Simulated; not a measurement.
Values are calculated unless marked as measured or tabulated.
Cf17+, 81 electrons, occupied as [Hg] 5f1 (the NIST ground configuration). Code: a radial shooting solver on a logarithmic mesh with Libxc functionals. Model: non-relativistic Kohn-Sham, PBE, spin-unpolarised, spherical densities, point nucleus; relativity is left out, which matters for an element this heavy.

Unscreened Slater integrals over Kohn-Sham orbitals (cm^-1). Empty in this configuration: 6p.

| integral | value |
|---|---|
| F0(6s,6s) | 161470 |
| F0(6s,5f) | 184510 |
| G3(6s,5f) | 31707 |
| F0(6s,5d) | 189930 |
| G2(6s,5d) | 22079 |
| F0(6s,5p) | 192310 |
| G1(6s,5p) | 17437 |
| F0(6s,6p) | 157920 |
| G1(6s,6p) | 110000 |
| F0(5f,5f) | 238280 |
| F2(5f,5f) | 124620 |
| F4(5f,5f) | 84399 |
| F6(5f,5f) | 63256 |
| F0(5f,5d) | 252400 |
| F2(5f,5d) | 131370 |
| F4(5f,5d) | 89002 |
| G1(5f,5d) | 163190 |
| G3(5f,5d) | 103920 |
| G5(5f,5d) | 75440 |
| F0(5f,5p) | 258880 |
| F2(5f,5p) | 133310 |
| G2(5f,5p) | 124590 |
| G4(5f,5p) | 86522 |
| F0(5f,6p) | 178700 |
| F2(5f,6p) | 74839 |
| G2(5f,6p) | 29162 |
| G4(5f,6p) | 25509 |
| F0(5d,5d) | 270050 |
| F2(5d,5d) | 144160 |
| F4(5d,5d) | 99330 |
| F0(5d,5p) | 278230 |
| F2(5d,5p) | 148930 |
| G1(5d,5p) | 189170 |
| G3(5d,5p) | 120720 |
| F0(5d,6p) | 183680 |
| F2(5d,6p) | 69104 |
| G1(5d,6p) | 18185 |
| G3(5d,6p) | 19011 |
| F0(5p,5p) | 287430 |
| F2(5p,5p) | 155710 |
| F0(5p,6p) | 185890 |
| F2(5p,6p) | 66073 |
| G0(5p,6p) | 12175 |
| G2(5p,6p) | 17162 |
| F0(6p,6p) | 154680 |
| F2(6p,6p) | 84977 |

Derived for the open shells (J is the average intra-shell exchange parameter used in DFT+U). 5f: F4/F2 = 0.677, F6/F2 = 0.508, J = (286 F2 + 195 F4 + 250 F6)/6435 = 10550 cm^-1.

Run time: the calculation behind this took 0.14 s on one thread (processor not recorded).
